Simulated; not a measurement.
Reactions of C$_{4}$H$_{9}$FOZn, SMILES `CC(C)(C)[O][Zn][F]`.

Program: an electronic-structure code. Geometries: PBE0-D4/def2-TZVP. ΔE: electronic, gas phase. CCSD(T)/CBS adds triple-zeta CCSD(T) − MP2 to the extrapolated MP2 energy (def2 sets, frozen cores). This one scheme is used for every species. DFT in def2-TZVPP. For Mg outer-core shells are correlated without core-valence functions, which leaves a few kJ/mol of doubt a bond. Scalar relativity is left out up to krypton. Each species was taken in one conformer, which may not be the lowest.

| reaction | ωB97X-V (eV) | ωB97M-V (eV) | PBE-D4 (eV) | r2SCAN-D4 (eV) | CCSD(T)/CBS(def2) (eV) |
| --- | --- | --- | --- | --- | --- |
| `CC(C)(C)[O][Zn][F]` + `CC(C)S` → `C[CH](S)[Zn][F]` + `COC(C)(C)C` | 1.10 | 1.07 | 0.99 | 1.09 | 1.17 |
| `CC(C)(C)[O][Zn][F]` + `CC[SiH3]` → `[F][Zn][CH2][SiH3]` + `COC(C)(C)C` | 0.62 | 0.59 | 0.58 | 0.64 | 0.68 |
| `CC(C)(C)[O][Zn][F]` + `CCF` → `F[CH2][Zn][F]` + `COC(C)(C)C` | 1.23 | 1.20 | 1.14 | 1.26 | 1.32 |
| `CC(C)(C)[O][Zn][F]` + `OB(O)O` → `OB(O)[O][Zn][F]` + `CC(C)(C)O` | 0.00 | 0.00 | 0.07 | 0.04 | 0.00 |
| `CC(C)(C)[O][Zn][F]` + `CC(C)(C)S` → `CCC(C)(C)S` + `CC(C)[O][Zn][F]` | 0.17 | 0.18 | 0.14 | 0.18 | 0.19 |
| `CC(C)(C)[O][Zn][F]` + `CBCl` → `[F][Zn][CH2]BCl` + `CC(C)(C)O` | 0.05 | -0.01 | -0.02 | 0.04 | 0.05 |
| `CC(C)(C)[O][Zn][F]` + `[MgH][SH]` → `C[S][MgH]` + `CC(C)[O][Zn][F]` | 0.50 | 0.51 | 0.42 | 0.49 | 0.52 |
| `CC(C)(C)[O][Zn][F]` + `O[SiH3]` → `[F][Zn][O][SiH3]` + `CC(C)(C)O` | -0.23 | -0.22 | -0.13 | -0.17 | -0.23 |
| `CC(C)(C)[O][Zn][F]` + `BC` → `[BH2][Zn][F]` + `COC(C)(C)C` | 1.27 | 1.26 | 1.22 | 1.34 | 1.37 |
| `CC(C)(C)[O][Zn][F]` + `CCCCCO` → `O[CH2][Zn][F]` + `CCCCOC(C)(C)C` | 1.04 | 1.00 | 0.91 | 1.02 | 1.13 |

Largest T1 diagnostic: 0.017, for `[F][Zn][O][SiH3]`.

Wall times of runs on species here (4 to 27 atoms): PBE0-D4/def2-TZVPP single point (25 runs), 0.7 to 12 s each on 2 to 4 threads, plus one NVIDIA H100 GPU for 6 of the runs; PBE0-D4/def2-TZVP vibrational analysis (15 runs), 12 s to 5.1 min each on 2 to 4 threads, plus one NVIDIA H100 GPU for one of the runs. They ran on various AMD EPYC, Arm Neoverse and Intel Xeon processors (where recorded). Some hosts and some GPUs were shared, and the program was a development build.
